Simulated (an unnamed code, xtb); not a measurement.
One start, two levels: CH6F2Si2 (intended: SMILES F[SiH](F)C[SiH3]), torsions set: F1-Si2-C4-Si5 = 180 deg, Si2-C4-Si5-H9 = 0 deg.

```xyz
11

F     -0.7628    -0.0998    -2.8783
Si    -0.7831     0.3844    -1.2629
F     -2.3041     0.0789    -0.6010
C      0.5211    -0.5517    -0.3067
Si     0.5036    -0.0197     1.4839
H     -0.4992     1.8247    -1.1836
H      1.5190    -0.3415    -0.7430
H      0.3134    -1.6395    -0.3692
H     -0.5359     1.0018     1.6776
H      0.2141    -1.1800     2.3397
H      1.8139     0.5425     1.8435
```
Charge 0, spin multiplicity 1.

With GFN2-xTB as run in xtb 6.7.1 the first stationary point (minimum) lies 0.403 eV below the start; the intended bonds are there; point group C1.

What does PBE0/def2-TZVP, restricted as run in the unnamed code give from the same start?

The same connectivity: the first stationary point (minimum) lies 0.402 eV below the start; the intended bonds are there; point group C1.
Bonds (Å): F1–Si2 1.591, Si2–F3 1.591, Si2–C4 1.839, Si2–H6 1.476, C4–Si5 1.880, C4–H7 1.096, C4–H8 1.096, Si5–H9 1.487, Si5–H10 1.484, Si5–H11 1.486; angles (°): F1–Si2–F3 106.5, F1–Si2–C4 110.3, F1–Si2–H6 107.6, F3–Si2–C4 109.8, F3–Si2–H6 108.0, C4–Si2–H6 114.3, Si2–C4–Si5 115.9, Si2–C4–H7 107.7, Si2–C4–H8 108.8, Si5–C4–H7 108.4, Si5–C4–H8 108.7, H7–C4–H8 107.0, C4–Si5–H9 110.0, C4–Si5–H10 110.3 (the first ones only).  Bonds are judged by distance (1.2 times the sum of covalent radii, 1.32 for bridging hydrogen, 1.5 where pieces are held stiffly; atoms across a flat four-ring of two O, N, S or halogen bridges, and doubly bridged s-block atoms, are not joined).
